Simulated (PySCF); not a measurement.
Point-charge models of `C=C[Si@H](NC)C(=C)O[SiH3]` against its computed dipole.

Coordinates (GFN2-xTB, Å) and charges (e) from the PBE0/pcSseg-1 density (PySCF):

| atom | x | y | z | Mulliken | IAO | Hirshfeld | ESP-fitted |
| --- | --- | --- | --- | --- | --- | --- | --- |
| C1 | -3.014 | -1.541 | 0.273 | -0.1438 | -0.2753 | -0.0821 | -0.2886 |
| C2 | -2.025 | -0.907 | -0.336 | -0.5200 | -0.4361 | -0.1357 | -0.2533 |
| Si3 | -0.629 | 0.020 | 0.530 | +0.9868 | +1.0272 | +0.3773 | +0.6013 |
| N4 | -0.533 | 1.577 | -0.186 | -0.6962 | -0.6757 | -0.2469 | -0.6319 |
| C5 | -1.610 | 2.537 | -0.191 | -0.0833 | -0.2957 | -0.0695 | -0.1054 |
| C6 | 1.057 | -0.759 | 0.150 | -0.0887 | -0.0538 | -0.0121 | -0.0328 |
| C7 | 1.278 | -2.061 | 0.051 | -0.2120 | -0.3884 | -0.1388 | -0.4637 |
| O8 | 2.042 | 0.169 | 0.017 | -0.6254 | -0.5933 | -0.1898 | -0.2917 |
| Si9 | 3.625 | 0.086 | -0.326 | +0.6825 | +0.8636 | +0.3876 | +0.5532 |
| H10 | -3.089 | -1.572 | 1.348 | +0.1166 | +0.1440 | +0.0435 | +0.1388 |
| H11 | -3.795 | -2.058 | -0.265 | +0.1184 | +0.1479 | +0.0474 | +0.1454 |
| H12 | -2.009 | -0.910 | -1.420 | +0.1313 | +0.1548 | +0.0433 | +0.1416 |
| H13 | -0.859 | -0.020 | 1.991 | -0.1233 | -0.1709 | -0.0943 | -0.1231 |
| H14 | 0.375 | 2.018 | -0.211 | +0.2058 | +0.2607 | +0.1041 | +0.3323 |
| H15 | -2.555 | 2.000 | -0.245 | +0.1115 | +0.1432 | +0.0399 | +0.0870 |
| H16 | -1.623 | 3.160 | 0.710 | +0.0991 | +0.1210 | +0.0320 | +0.0668 |
| H17 | -1.529 | 3.191 | -1.061 | +0.1115 | +0.1404 | +0.0417 | +0.0792 |
| H18 | 0.465 | -2.755 | 0.162 | +0.1245 | +0.1613 | +0.0443 | +0.1740 |
| H19 | 2.258 | -2.468 | -0.145 | +0.1286 | +0.1438 | +0.0412 | +0.1967 |
| H20 | 3.926 | 1.511 | -0.359 | -0.1088 | -0.1272 | -0.0766 | -0.1175 |
| H21 | 4.364 | -0.626 | 0.720 | -0.1073 | -0.1458 | -0.0786 | -0.1031 |
| H22 | 3.869 | -0.569 | -1.612 | -0.1078 | -0.1457 | -0.0782 | -0.1054 |

Question: What dipole does each set of charges give (1 e·Å = 4.803 D), and what does the density give?

Answer: The full density gives (0.09, 0.23, -0.22) D, 0.33 D in size; dipole vectors point from the negative to the positive end.

| scheme | μx | μy | μz | size (D) | share of the full size (%) | angle to the full dipole (°) |
| --- | --- | --- | --- | --- | --- | --- |
| Mulliken | -1.28 | -0.35 | 1.24 | 1.82 | 550 | 141 |
| IAO | 0.58 | -0.02 | 0.49 | 0.76 | 228 | 104 |
| Hirshfeld | 0.12 | 0.30 | -0.07 | 0.33 | 100 | 30 |
| ESP-fitted | 0.07 | 0.23 | -0.19 | 0.30 | 92 | 5 |

Question: Which set comes closest?

Answer: Length of the difference vector: ESP-fitted 0.04 D, Hirshfeld 0.17 D, IAO 0.90 D, Mulliken 2.09 D. Closest: ESP-fitted. 

Question: What is left for the Hirshfeld atoms' own dipoles?

Answer: The shares of the density sum to the whole, so what Σ q r misses lies in dipoles about the nuclei. The atomic dipoles sum to (0.09, 0.23, -0.22) − (0.12, 0.30, -0.07) = (-0.03, -0.07, -0.15) D, 0.17 D in size.

Question: With the origin at the mean of the coordinates, (0.000, 0.001, -0.018) Å, which are the largest single terms, by size, of the ESP-fitted dipole along the direction of the full one?

Answer: N4 -3.25, Si9 +3.20, C1 +2.84, H14 +2.60, C7 +2.56 D; all 22 atoms together +0.30 D. The single terms depend on the origin, their sum doesn't.

Question: Give the size of the full dipole in other units.

Answer: 0.33 D = 0.130 au = 0.069 e·Å = 1.10 × 10⁻³⁰ C·m.

The structure is a single GFN2-xTB conformer in the gas phase; no vibrational or solvent corrections.

The run behind these numbers computed NMR shieldings as well. The run took 56 s on Arm Neoverse V1, one thread, shared host with 32 logical CPUs at a one-minute load of 15, and the process peaked at 1.1 GiB of memory.

Shape of the structure used: `[CH2:1]=[CH:2][Si@H:3]([NH:4][CH3:5])[C:6](=[CH2:7])[O:8][SiH3:9]`: C1–C2–Si3–N4 -130°, C2–Si3–N4–C5 60°, C2–Si3–C6–C7 -38°, Si3–C6–O8–Si9 -179°.
